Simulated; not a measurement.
Values are calculated unless marked as measured or tabulated.
All-electron atom: the fermium ion Fm28+ in [Xe] 4f14 5d4 (the NIST ground configuration). Code: a radial shooting solver on a logarithmic mesh with Libxc functionals. Model: non-relativistic Kohn-Sham, LDA (Slater exchange, Perdew-Wang correlation), spin-unpolarised, spherical densities, point nucleus; relativity is left out, which matters for an element this heavy.

X-ray form factor f0, the Fourier transform of the density (f0(0) = 72):

sin(theta)/lambda (1/angstrom)  f0 (electrons)
0.05                                    71.828
0.1                                     71.318
0.15                                    70.483
0.2                                     69.346
0.25                                    67.938
0.3                                     66.294
0.4                                     62.460
0.5                                     58.178
0.6                                     53.762
0.8                                     45.447
1                                       38.536
1.25                                    31.823
1.5                                     26.560
2                                       18.923

Time and hardware: the run behind this took 0.12 s on one thread (processor not recorded).
